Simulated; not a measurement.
Species: Yb II. Configuration: [Xe] 4f14 6s1. Method: Dirac Kohn-Sham, BP86, spin-unpolarised, spherical densities, point nucleus; computed with a radial shooting solver on a logarithmic mesh with Libxc functionals.

Radial electron density D(r) = 4 pi r^2 rho(r):

```
   r/bohr * D(r) (the largest magnitude, 123, reaches the edge; | marks zero)
0.0007171 | *
0.0009719 |  *
 0.001328 |   *
 0.001799 |      *
 0.002458 |          *
 0.003332 |               *
 0.004515 |                     *
 0.006169 |                             *
  0.00836 |                                     *
  0.01133 |                                          *
  0.01548 |                                          *
  0.02098 |                                       *
  0.02866 |                                      *
  0.03884 |                                            *
  0.05264 |                                                      *
  0.07191 |                                                     *
  0.09746 |                                            *
   0.1321 |                                             *
   0.1805 |                                                 *
   0.2446 |                                 *
   0.3341 |                        *
   0.4528 |                            *
   0.6137 |                     *
   0.8384 |          *
    1.136 |     *
    1.552 |  *
    2.104 |*
    2.851 *
    3.895 *
    5.279 *
    7.154 *
    9.774 *
```

D(r) has 4 maxima, at r = 0.0135, 0.0603, 0.168, 0.456 bohr, and minima at 0.0262, 0.110, 0.324 bohr, inside which lie 2.02, 11.15, 29.78 electrons.

Time and hardware: the run behind this took 0.2 s of wall time on one thread (processor not recorded).
